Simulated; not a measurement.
The gradient vanishes at this geometry of GeH2(SiH3)2 (point group Cs).

```xyz
11

Ge    -0.7261     0.0000    -0.6580
Si    -1.0498     0.0000     1.6934
H     -2.4879     0.0000     2.0394
H     -0.4144    -1.2025     2.2765
H     -0.4144     1.2025     2.2765
Si     1.5975     0.0000    -1.1926
H      2.3974     0.0000     0.0528
H      1.9462    -1.2044    -1.9767
H      1.9462     1.2044    -1.9767
H     -1.3972     1.2342    -1.2672
H     -1.3972    -1.2342    -1.2672
```
Charge 0, spin multiplicity 1.

**Question.** A frequency calculation with frozen-core MP2/def2-TZVP, restricted as run follows. What does it show?

**Answer.** First-order saddle, 92i cm⁻¹. Vibrational wavenumbers (cm⁻¹): 92i, 83, 100, 307, 347, 383, 447, 481, 570, 574, 672, 703 (the lowest ones). The lowest imaginary mode moves mainly H8, H9, H7. Stepping along it and relaxing lowers the energy by 0.85 kcal/mol: the bonds are kept, in a shape that is tetrahedral (that point against this one: another conformation, H–Si–Ge–Si torsions 59/60/179/180° against 0/59/120/180°), and the point group is then C2v (minimum).
